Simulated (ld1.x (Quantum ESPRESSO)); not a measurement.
## revPBE PAW dataset for gold (Au), scalar-relativistic all-electron reference.

- Element: gold
- Generator: ld1.x (Quantum ESPRESSO) 7.5
- Type: PAW
- Functional: revPBE
- Relativity: scalar-relativistic
- Frozen core: [Kr] 4d10 4f14
- Valence charge: 19
- Reference configuration: 5s2 5p6 5d10 6s1 6p0
- Partial waves: 5s (bound): rcut 1.20, rcutus 1.40 bohr; 6s (bound): rcut 1.20, rcutus 1.40 bohr; 5p (bound): rcut 1.60, rcutus 1.70 bohr; 6p (bound, empty): rcut 1.60, rcutus 1.70 bohr; 5d (bound): rcut 1.35, rcutus 1.85 bohr; 5d channel at -0.2 Ry: rcut 1.35, rcutus 1.85 bohr
- Local potential: all-electron potential smoothed inside 1.40 bohr (lloc = -1)
- Core correction: Bessel-smoothed model core inside 1.45 bohr
- Augmentation charge: GAUSS, radius 1.00 bohr

All-electron outer shells of the reference configuration (revPBE, scalar-relativistic, ld1.x):

```json
{"shell": "4d", "level (eV)": "-325.82", "outermost node (bohr)": "0.20", "outermost maximum (bohr)": "0.41"}
{"shell": "5s", "level (eV)": "-108.26", "outermost node (bohr)": "0.48", "outermost maximum (bohr)": "0.84"}
{"shell": "4f", "level (eV)": "-81.01", "outermost node (bohr)": "–", "outermost maximum (bohr)": "0.37"}
{"shell": "5p", "level (eV)": "-59.70", "outermost node (bohr)": "0.52", "outermost maximum (bohr)": "0.96"}
{"shell": "5d", "level (eV)": "-6.81", "outermost node (bohr)": "0.56", "outermost maximum (bohr)": "1.21"}
{"shell": "6s", "level (eV)": "-5.65", "outermost node (bohr)": "1.11", "outermost maximum (bohr)": "2.32"}
{"shell": "6p", "level (eV)": "-0.75", "outermost node (bohr)": "1.32", "outermost maximum (bohr)": "3.74"}
```

Q: Is the overlap operator S = 1 + Σ q|β⟩⟨β| positive definite (Bessel basis up to 400 Ry)?

A: No: its lowest eigenvalue is -0.057, in the p channel, so the generalised eigenproblem breaks down once the basis is large enough.

Q: Tests: 5s2 5p6 5d10 6s0 6p0; 5s2 5p6 5d9 6s0 6p0; 5s2 5p6 5d8 6s0 6p0; 5s2 5p6 5d10 6s0.5 6p0; 5s2 5p6 5d7 6s0 6p0; 5s2 5p6 5d10 6s0 6p1; 5s2 5p6 5d9 6s2 6p0. Which has the largest error in its energy relative to the reference configuration, and how large is it?

A: 5s2 5p6 5d7 6s0 6p0, with -35 meV (all-electron minus pseudo) on +111.84 eV.

The ghost test of this file was not conclusive. Its overlap operator is not positive definite in a basis up to 400 Ry (lowest eigenvalue p -0.06), so the file is unfit for use: the generalised eigenproblem breaks down once the basis is large enough, and its test numbers describe a broken file.

Time and hardware: the calculation behind this took 2.9 s (wall time) on one thread (processor not recorded).
